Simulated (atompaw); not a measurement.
**LDA (PW92) PAW (atompaw) dataset for Th, scalar-relativistic all-electron reference.**

```
Element                 : Th
Generator               : atompaw 4.2.0.5
Type                    : PAW
Functional              : LDA (PW92)
Relativity              : scalar-relativistic
Frozen core             : [Rn]
Valence charge          : 4
Reference configuration : 5f0 6d2 7s2 7p0
Partial waves           : 7s (bound): rc 3.00 bohr; 7s channel at 1.9 Ry: rc 3.00 bohr; 7p (bound, empty): rc 3.00 bohr; 7p channel at 2.35 Ry: rc 3.00 bohr; 6d (bound): rc 3.00 bohr; 6d channel at 3.35 Ry: rc 3.00 bohr; 5f (bound, empty): rc 3.00 bohr; 5f channel at 3.75 Ry: rc 2.00 bohr
Local potential         : ultrasoft scheme with l = 4 at 0.5 Ry, radius 2.70 bohr
Core correction         : smooth core density matched at 1.95 bohr
Augmentation charge     : gaussian compensation charge, radius 2.60 bohr; PAW radius 3.00 bohr; waves and projectors: custom polynom2 7 10 vanderbiltortho
```

Results:

```json
{"Cutoffs needed": "12 Ry and 25 Ry (the cutoffs (Ry, on a coarse ladder) from which the occupation-weighted sum of valence levels, in a spherical-Bessel basis at the reference potential, stays within 10 and 1 mRy of its value at 400 Ry)", "Ghost test": "ghost states, extra bound levels that the all-electron valence spectrum of the same l lacks: s at -36.7 eV, p at -21.9 eV; a true bound ghost makes a file unfit for plane-wave use (spherical-Bessel basis up to 400 Ry, 20 bohr box)", "Lowest eigenvalue of the overlap operator": "0.30 (s channel)", "Overlap eigenvalues printed by atompaw (projector basis)": "0.0281, 0.034, 0.435, 1.52, 81.7, 1.27e+03, 3.33e+03, 1.69e+06", "Share of each valence orbital outside the PAW sphere": "7s 78 %, 7p 95 %, 6d 46 %, 5f 6 %"}
```

Generation and tests took about 25 s on one core of a shared server CPU.
